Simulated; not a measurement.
These are the eigenvalues of the occupied orbitals of an atom or ion with whole-number occupations (eV). Calculated with a radial shooting solver on a logarithmic mesh with Libxc functionals: Dirac Kohn-Sham, LDA (Slater exchange, VWN5 correlation), spin-unpolarised, spherical densities, point nucleus.

1s1/2: -165837.7
2s1/2: -32830.93
2p1/2: -31766.74
2p3/2: -23778.90
3s1/2: -8659.501
3p1/2: -8182.893
3p3/2: -6275.220
3d3/2: -5577.896
3d5/2: -5231.276
4s1/2: -2399.849
4p1/2: -2178.208
4p3/2: -1646.727
4d3/2: -1313.769
4d5/2: -1223.549
4f5/2: -784.7617
4f7/2: -758.8658
5s1/2: -595.6807
5p1/2: -501.3384
5p3/2: -355.5728
5d3/2: -221.8850
5d5/2: -200.8126
6s1/2: -108.2388
6p1/2: -77.9134
6p3/2: -52.5262
5f5/2: -48.7459
5f7/2: -45.0374
7s1/2: -21.9069
6d3/2: -21.0883

Which element is it, and in what charge state? The configuration may be excited. Open shells, if any, fill j = l - 1/2 first.

Answer. Z = 106, seaborgium, charge +2: Sg2+ in [Rn] 5f14 6d3 7s1. The list shows which subshells hold electrons but not how many an open one holds; the 1s level, -6094.4 hartree, gives Z - s = 110.4 by -(Z - s)^2/2, which with screening and relativity narrows Z to a few neighbours, and the depths of the outer levels then fix element, charge and occupations together.

Run time: the run behind this needed 0.31 s on one thread (processor not recorded).
